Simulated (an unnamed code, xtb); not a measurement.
Molecule: ZrO, net charge 0, singlet state. SMILES: [O]=[Zr]

Atoms: Zr1, O2. Bonds: Zr1-O2.

Optimised bond lengths (Å) and angles (degrees) at several levels: GFN-FF with xtb; PBE0/def2-TZVP with the unnamed code; wB97X-V/def2-TZVP with the unnamed code.

```json
[
 {"coordinate": "Zr1-O2", "GFN-FF": "1.783", "PBE0/def2-TZVP": "1.704", "wB97X-V/def2-TZVP": "1.704"}
]
```
